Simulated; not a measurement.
Reaction (substitution at a C–O bond): `CC1=CC(C(F)(F)F)=[O+][Ti-]([OH])([Cl])([Cl])[O]1` + `[OH][Ti]([OH])([F])[Cl]` → `CC1=CC(C(F)(F)F)=[O+][Ti-]([OH])([F])([Cl])[O]1` + `[OH][Ti]([OH])([Cl])[Cl]`

Program: an electronic-structure code. Geometries: PBE0-D4/def2-TZVP. ΔE: electronic, gas phase. CCSD(T)/CBS is the MP2 limit (def2-TZVPP, def2-QZVPP) plus CCSD(T) − MP2 in def2-TZVPP, frozen cores. For Ti outer-core shells are correlated without core-valence functions, which leaves a few kJ/mol of doubt a bond. Scalar relativity is left out up to krypton. Each species was taken in one conformer, which may not be the lowest.

`CC1=CC(C(F)(F)F)=[O+][Ti-]([OH])([Cl])([Cl])[O]1`:

```xyz
19

C    -0.949    0.331    2.577
C    -0.402    0.219    1.194
C    -0.867   -0.791    0.321
C    -0.345   -0.890   -0.939
C    -0.795   -2.011   -1.880
F    -1.317   -1.496   -2.988
F    -1.712   -2.796   -1.314
F     0.246   -2.767   -2.217
O     0.526   -0.123   -1.463
Ti    1.463    1.500   -0.925
O     2.881    1.633    0.141
Cl    2.536    1.531   -2.858
Cl    0.269    3.345   -1.048
O     0.478    1.046    0.856
H    -1.707   -0.421    2.786
H    -0.131    0.236    3.295
H    -1.374    1.329    2.707
H    -1.613   -1.494    0.653
H     2.811    1.621    1.100
```

`[OH][Ti]([OH])([F])[Cl]`:

```xyz
7

O    -0.010   -0.671    1.313
Ti   -0.188    0.336   -0.127
O     0.530   -0.497   -1.518
F    -1.885    0.649   -0.440
Cl    0.837    2.260    0.213
H    -0.415   -0.837    2.164
H     1.132   -1.239   -1.605
```

`CC1=CC(C(F)(F)F)=[O+][Ti-]([OH])([F])([Cl])[O]1`:

Cartesian coordinates in Å:
```
C 2.363 -1.361 0.318
C 1.051 -0.684 0.110
C 0.904 0.694 0.382
C -0.310 1.299 0.196
C -0.494 2.781 0.538
F 0.638 3.336 0.975
F -1.414 2.916 1.490
F -0.897 3.453 -0.535
O -1.373 0.758 -0.245
Ti -1.841 -1.017 -0.936
O -2.248 -2.471 0.013
F -3.475 -0.421 -1.156
Cl -1.228 -1.438 -3.014
O 0.100 -1.388 -0.307
H 3.118 -0.688 0.720
H 2.228 -2.209 0.993
H 2.704 -1.764 -0.639
H 1.740 1.265 0.754
H -1.567 -3.064 0.343
```

`[OH][Ti]([OH])([Cl])[Cl]`:

Cartesian coordinates in Å:
```
O 0.675 -0.878 0.970
Ti -0.349 0.063 -0.106
O 0.665 1.142 -1.073
Cl -1.466 -1.305 -1.416
Cl -1.774 1.232 1.093
H 0.639 -1.554 1.648
H 1.610 1.302 -1.116
```

| species | CCSD(T)/CBS(def2) energy (Eh) |
| --- | --- |
| `CC1=CC(C(F)(F)F)=[O+][Ti-]([OH])([Cl])([Cl])[O]1` | -2486.89566 |
| `[OH][Ti]([OH])([F])[Cl]` | -1560.29034 |
| `CC1=CC(C(F)(F)F)=[O+][Ti-]([OH])([F])([Cl])[O]1` | -2126.91659 |
| `[OH][Ti]([OH])([Cl])[Cl]` | -1920.27279 |

Work out ΔE.

ΔE = (-2126.91659) + (-1920.27279) − (-2486.89566) − (-1560.29034) = -0.00338 Eh = -0.09 eV.

Largest T1 diagnostic among the species: 0.024, so the coupled-cluster value is less sure than usual.

In def2-TZVPP, CCSD(T) changes the Hartree–Fock value by +0.04 eV (the triples alone add +0.01 eV) and MP2 changes it by +0.05 eV. Leaving LDA and LC-ωPBE aside and taking each functional with its dispersion term where it has one, the values, not all of them listed here, spread over 0.04 eV, from ωB97X-V to revPBE-D4.

Wall times of runs on species here (7 to 19 atoms): revPBE-D4/def2-TZVPP single point (4 runs), 2.2 to 9.5 s each on 4 to 11 threads, plus one NVIDIA H100 GPU for 2 of the runs; LC-wPBE/def2-TZVPP single point (3 runs), 2.8 to 6 s each on 4 to 11 threads, plus one NVIDIA H100 GPU for 2 of the runs; PBE0-D4/def2-TZVPP single point (4 runs), 2.4 to 7 s each on 4 to 11 threads, plus one NVIDIA H100 GPU for 2 of the runs; MP2/def2-QZVPP single point (4 runs), 7 to 18 s each on 4 to 11 threads, plus one NVIDIA H100 GPU for 2 of the runs; PBE0-D4/def2-TZVP relaxation (4 runs), 37 to 51 s each on 4 to 11 threads, plus one NVIDIA H100 GPU for 2 of the runs; CCSD(T)/def2-TZVPP single point (4 runs), 1.7 to 4.1 min each on 4 to 11 threads, plus one NVIDIA H100 GPU for 2 of the runs. They ran on AMD EPYC 7R13 or Arm Neoverse V1. The hosts were shared, so the times are rough. The program was a development build.
